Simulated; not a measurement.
Reactions of `BC[SiH2][SiH3]`.

Calculated with an electronic-structure code (gas phase, PBE0-D4/def2-TZVP geometries, no zero-point term in ΔE). CBS: MP2 limit from def2 TZ/QZ plus the TZ coupled-cluster correction, frozen cores. This one scheme is used for every species. DFT in def2-TZVPP. B3LYP here is the variant with VWN-RPA as its local correlation; programs differ in this. For Ge, Mg outer-core shells are correlated without core-valence functions, which leaves a few kJ/mol of doubt a bond. Scalar relativity is left out up to krypton. Each species was taken in one conformer, which may not be the lowest.

```json
{"reaction": "`BC[SiH2][SiH3]` + `FCS` → `BCSCF` + `[SiH3][SiH3]`", "ωB97X-V (kJ/mol)": "51", "B3LYP-D4 (kJ/mol)": "53", "ωB97M-V (kJ/mol)": "55", "CCSD(T)/CBS(def2) (kJ/mol)": "55"}
{"reaction": "`BC[SiH2][SiH3]` + `CB(O)[SiH3]` → `[SiH3][SiH2][SiH3]` + `BCB(C)O`", "ωB97X-V (kJ/mol)": "-38", "B3LYP-D4 (kJ/mol)": "-37", "ωB97M-V (kJ/mol)": "-36", "CCSD(T)/CBS(def2) (kJ/mol)": "-37"}
{"reaction": "`BC[SiH2][SiH3]` + H₂ → `BC[SiH3]` + SiH₄", "ωB97X-V (kJ/mol)": "-22", "B3LYP-D4 (kJ/mol)": "-20", "ωB97M-V (kJ/mol)": "-24", "CCSD(T)/CBS(def2) (kJ/mol)": "-19"}
{"reaction": "`BC[SiH2][SiH3]` + NH₃ → `NC[SiH2][SiH3]` + BH₃", "ωB97X-V (kJ/mol)": "117", "B3LYP-D4 (kJ/mol)": "120", "ωB97M-V (kJ/mol)": "124", "CCSD(T)/CBS(def2) (kJ/mol)": "124"}
{"reaction": "`BC[SiH2][SiH3]` + `CCF` → `FCC[SiH3]` + `BC[SiH3]`", "ωB97X-V (kJ/mol)": "12", "B3LYP-D4 (kJ/mol)": "14", "ωB97M-V (kJ/mol)": "7", "CCSD(T)/CBS(def2) (kJ/mol)": "12"}
{"reaction": "`BC[SiH2][SiH3]` + `BN[SiH2]Cl` → `BN([SiH2][SiH3])[SiH2]Cl` + `BC`", "ωB97X-V (kJ/mol)": "-26", "B3LYP-D4 (kJ/mol)": "-29", "ωB97M-V (kJ/mol)": "-25", "CCSD(T)/CBS(def2) (kJ/mol)": "-26"}
{"reaction": "`BC[SiH2][SiH3]` → `CB([SiH3])[SiH3]`", "ωB97X-V (kJ/mol)": "42", "B3LYP-D4 (kJ/mol)": "41", "ωB97M-V (kJ/mol)": "46", "CCSD(T)/CBS(def2) (kJ/mol)": "45"}
{"reaction": "`BC[SiH2][SiH3]` + `[SH][GeH3]` → `[SiH3][SiH2][S][GeH3]` + `BC`", "ωB97X-V (kJ/mol)": "-50", "B3LYP-D4 (kJ/mol)": "-53", "ωB97M-V (kJ/mol)": "-49", "CCSD(T)/CBS(def2) (kJ/mol)": "-52"}
{"reaction": "`BC[SiH2][SiH3]` + `[OH][Mg][Cl]` → `[SiH3][O][Mg][Cl]` + `BC[SiH3]`", "ωB97X-V (kJ/mol)": "-116", "B3LYP-D4 (kJ/mol)": "-117", "ωB97M-V (kJ/mol)": "-120", "CCSD(T)/CBS(def2) (kJ/mol)": "-120"}
{"reaction": "`BC[SiH2][SiH3]` + CH₃SH → `CS[SiH2][SiH3]` + `BC`", "ωB97X-V (kJ/mol)": "-44", "B3LYP-D4 (kJ/mol)": "-46", "ωB97M-V (kJ/mol)": "-42", "CCSD(T)/CBS(def2) (kJ/mol)": "-44"}
```

Largest T1 diagnostic: 0.013, for `CB(O)[SiH3]`.

Wall-clock times of runs on species here (2 to 15 atoms): PBE0-D4/def2-TZVPP single point (25 runs), 0.05 to 6.5 s each on 2 to 4 threads, plus one NVIDIA H100 GPU for 2 of the runs; B97M-V/def2-TZVPP single point (21 runs), 0.15 to 18 s each on 2 to 4 threads, plus one NVIDIA H100 GPU for one of the runs; CCSD(T)/def2-TZVPP single point (25 runs), 0.1 s to 9.1 min each on 2 to 4 threads, plus one NVIDIA H100 GPU for 2 of the runs; PBE0-D4/def2-TZVP vibrational analysis (21 runs), 0.15 s to 3.3 min each on 2 to 4 threads, plus one NVIDIA H100 GPU for one of the runs. They ran on various AMD EPYC, Arm Neoverse and Intel Xeon processors (where recorded). Some hosts and some GPUs were shared, so the times are rough. The program was a development build.
